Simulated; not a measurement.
`C[S][Sn][F]` + HCl → `C[S][Sn][Cl]` + H–F  (ligand exchange at the Sn–F bond)

Isolated molecules relaxed with PBE0-D4/def2-TZVP; ΔE leaves out vibrations. CCSD(T)/CBS is the MP2 limit (def2-TZVPP, def2-QZVPP) plus CCSD(T) − MP2 in def2-TZVPP, frozen cores. This one scheme is used for every species. Functionals use def2-TZVPP. Elements past krypton have def2 core potentials. For Sn outer-core shells are correlated without core-valence functions, which leaves a few kJ/mol of doubt a bond. Each species was taken in one conformer, which may not be the lowest.

```csv
level,ΔE (kcal/mol)
r2SCANh-D4,-7.1
r2SCAN0-D4,-8.1
r2SCAN,-6.1
CAM-B3LYP,-4.2
MP2/def2-SVP,-5.8
CCSD(T)/def2-SVP,-5.4
SCS-MP2/def2-TZVPP,-7.5
MP2/def2-QZVPP,-9.3
```

(1) What does CCSD(T)/CBS give? (Best estimate.)

Largest T1 diagnostic among the species: 0.016.

## Answers

(1) Computed: -8.1 kcal/mol. The listed levels differ from it by 1.0, 0.0, 2.0, 3.9, 2.3, 2.7, 0.6, -1.2 kcal/mol.

From r2SCAN to r2SCAN0 (25 % exact exchange), in def2-TZVPP and without D4, ΔE moves by −1.7 kcal/mol. Leaving LDA and LC-ωPBE aside and taking each functional with its dispersion term where it has one, the values, not all of them listed here, spread over 3.7 kcal/mol, from PBE-QIDH to CAM-B3LYP-D4. LDA lies −1.0 kcal/mol from PBE without D4.

CCSD(T)/CBS has its own doubt, a few kJ/mol and more with outer-core shells, so smaller differences from it don't rank the levels.

Wall-clock times of runs on species here (2 to 7 atoms): CCSD(T)/def2-QZVPP single point (3 runs), 0.75 to 12 s each on 2 threads, plus one NVIDIA H100 GPU for one of the runs; CCSD(T)/def2-SVP single point (4 runs), 0.1 to 10 s each on 2 threads; r2SCANh-D4/def2-TZVPP single point (4 runs), 0.45 to 11 s each on 2 threads; MP2/def2-QZVPP single point, 21 s on 2 threads. The processor wasn't recorded. Some GPUs were shared with other jobs. The program was a development build.
